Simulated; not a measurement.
Consider the substitution at a C–B bond: `C=CB[SeH]` + `C=CCN[SiH3]` → `C=CCN([SiH3])C=C` + `B[SeH]`.

Computed with an electronic-structure code on PBE0-D4/def2-TZVP structures; ΔE is electronic, products minus reactants. CCSD(T)/CBS is the MP2 limit (def2-TZVPP, def2-QZVPP) plus CCSD(T) − MP2 in def2-TZVPP, frozen cores. For Se outer-core shells are correlated without core-valence functions, which leaves a few kJ/mol of doubt a bond. Scalar relativity is left out up to krypton. One conformer a species, not always the lowest.

```
           species  SCS-MP2/def2-QZVPP energy (Eh)
       `C=CB[SeH]`                     -2504.24650
     `C=CCN[SiH3]`                      -463.21860
`C=CCN([SiH3])C=C`                      -540.46092
          `B[SeH]`                     -2426.98483
```

Task: Work out ΔE.

Result: ΔE = (-540.46092) + (-2426.98483) − (-2504.24650) − (-463.21860) = 0.01935 Eh = +50.8 kJ/mol. CCSD(T)/CBS gives +50.8 kJ/mol.

Largest T1 diagnostic among the species: 0.013.

The D4 term adds −9.9 kJ/mol with B3LYP and −5.9 kJ/mol with PBE0; it sums over pairs of atoms, weighted by their polarisabilities, and B3LYP, whose exchange is more repulsive, gets the larger term. In def2-TZVPP, CCSD(T) changes the Hartree–Fock value by −15.3 kJ/mol (the triples alone add −2.8 kJ/mol) and MP2 changes it by −17.4 kJ/mol.

B3LYP here is the variant with VWN-RPA as its local correlation; programs differ in this.

Wall times of runs on species here (5 to 18 atoms): PBE0-D4/def2-TZVPP single point (4 runs), 1.2 to 7.5 s each on 2 to 4 threads, plus one NVIDIA H100 GPU for one of the runs; CCSD(T)/def2-QZVPP single point, 3.2 min on 2 threads. They ran on AMD EPYC 7R13 or Intel Xeon Platinum 8488C (where recorded). Some hosts and some GPUs were shared with other jobs. The program was a development build.
